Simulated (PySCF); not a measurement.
**Excitation energy of At⁺ by level of theory**

At⁺ [Xe] 4f14 5d10 6s2 6p4 (3P) → At⁺ [Xe] 4f14 5d10 6s2 6p3 6d1 (5D), as a difference of total energies. Calculation: PySCF 2.14, in x2c-TZVPPall with one added diffuse shell each of s, p, d, f type (12s8p7d4f, 99 functions); the spin-free X2C one-electron Hamiltonian (Gaussian nucleus). Correlated levels: valence: [Xe] 4f14 5d10 frozen; valence and next inner shell: [Kr] 4d10 4f14 frozen. The calculations carry no spin-orbit coupling.

| method | excitation energy (eV) |
| --- | --- |
| UHF | 9.213 |
| LDA | 9.918 |
| PBE | 9.582 |
| r2SCAN | 9.742 |
| MP2 (valence) | 9.617 |
| SCS-MP2 (valence) | 9.770 |
| SCS-MP2 (valence and next inner shell) | 9.855 |

**Question.** Estimate what MP2 (valence and next inner shell) gives.

**Answer.** 9.772 eV, closest to SCS-MP2 (valence) among the rows shown.

**Question.** Estimate what PBE0 gives.

**Answer.** 9.682 eV, closest to r2SCAN among the rows shown.

Spin-orbit coupling is strong in these open shells (close to jj coupling). The scalar numbers leave it out and a first-order estimate fails, so it can dominate the gap to the real levels.

The promoted electron is Rydberg-like, and one or two diffuse shells describe it only roughly, which tends to raise the upper state.
